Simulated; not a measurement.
Reaction (redistribution): `C#C[SiH](OC)OC` + `[F][Al]([SH])[Cl]` → `C#C[SiH](Cl)OC` + `C[O][Al]([F])[SH]`

Computed with an electronic-structure code on PBE0-D4/def2-TZVP structures; ΔE is electronic, products minus reactants. CBS: MP2 limit from def2 TZ/QZ plus the TZ coupled-cluster correction, frozen cores. This one scheme is used for every species. DFT in def2-TZVPP. Each species was taken in one conformer, which may not be the lowest.

```json
{"level": "PBE-D4", "ΔE (kJ/mol)": "25.4"}
{"level": "CCSD/CBS(def2)", "ΔE (kJ/mol)": "31.8"}
```

**Question.** What does CCSD(T)/CBS give? (An estimate is asked.)

**Answer.** The calculation gave: +31.4 kJ/mol. The listed levels differ from it by -6.0, 0.4 kJ/mol.

Largest T1 diagnostic among the species: 0.012.

From PBE to PBE0 (25 % exact exchange), in def2-TZVPP and without D4, ΔE moves by +3.7 kJ/mol. In def2-TZVPP, CCSD(T) changes the Hartree–Fock value by −5.2 kJ/mol (the triples alone add −0.4 kJ/mol) and MP2 changes it by −7.9 kJ/mol.

CCSD(T)/CBS has its own doubt, a few kJ/mol and more with outer-core shells, so smaller differences from it don't rank the levels.

Wall times of runs on species here: PBE0-D4/def2-TZVP vibrational analysis (2 runs), 66 s to 2.8 min each. They ran on 2 to 4 threads (processor not recorded). Development build of the program.
